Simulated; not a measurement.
Consider the formal exchange of groups at the Sn–H bond: `C[O][SnH]([F])[O]C` + `CC(C)C(=O)C(C)(C)C` → `C[O][Sn]([F])([O]C)[C](C)(C)C` + `CC(C)C=O`.

Program: an electronic-structure code. Geometries: PBE0-D4/def2-TZVP. ΔE: electronic, gas phase. CCSD(T)/CBS is the MP2 limit (def2-TZVPP, def2-QZVPP) plus CCSD(T) − MP2 in def2-TZVPP, frozen cores. DFT in def2-TZVPP. B3LYP here is the variant with VWN-RPA as its local correlation; programs differ in this. Elements past krypton have def2 core potentials. For Sn outer-core shells are correlated without core-valence functions, which leaves a few kJ/mol of doubt a bond. Each species was taken in one conformer, which may not be the lowest.

(1) Is it downhill or uphill in electronic energy at CCSD(T)/CBS, and by how much? (Estimate.)

(2) What do these levels give: B3LYP-D4, HF/def2-TZVPP, MP2/def2-TZVPP, SCS-MP2/def2-TZVPP, SCS-MP2/def2-QZVPP, HF/CBS(def2)? (Best estimate.)

Largest T1 diagnostic among the species: 0.014.

## Answers

(1) The calculation gave: Downhill: ΔE = -8.7 kJ/mol.

(2) The program gave: B3LYP-D4 -9.4, HF/def2-TZVPP 2.0, MP2/def2-TZVPP -8.8, SCS-MP2/def2-TZVPP -8.0, SCS-MP2/def2-QZVPP -9.5, HF/CBS(def2) 2.7 kJ/mol.

The D4 term adds +3.5 kJ/mol with B3LYP and +2.0 kJ/mol with PBE0; it sums over pairs of atoms, weighted by their polarisabilities, and B3LYP, whose exchange is more repulsive, gets the larger term. From PBE to PBE0 (25 % exact exchange), in def2-TZVPP and without D4, ΔE moves by +7.4 kJ/mol. In def2-TZVPP, CCSD(T) changes the Hartree–Fock value by −7.2 kJ/mol (the triples alone add −0.5 kJ/mol) and MP2 changes it by −10.8 kJ/mol.

Wall times of runs on species here (13 to 25 atoms): PBE0-D4/def2-TZVPP single point (4 runs), 2.1 to 8.5 s each on 2 to 6 threads, plus one NVIDIA H100 GPU for 3 of the runs; PBE0-D4/def2-TZVP vibrational analysis, 2.2 min on 4 threads. They ran on AMD EPYC 7R13 or Intel Xeon Platinum 8375C (where recorded). Some hosts and some GPUs were shared, and the program was a development build.
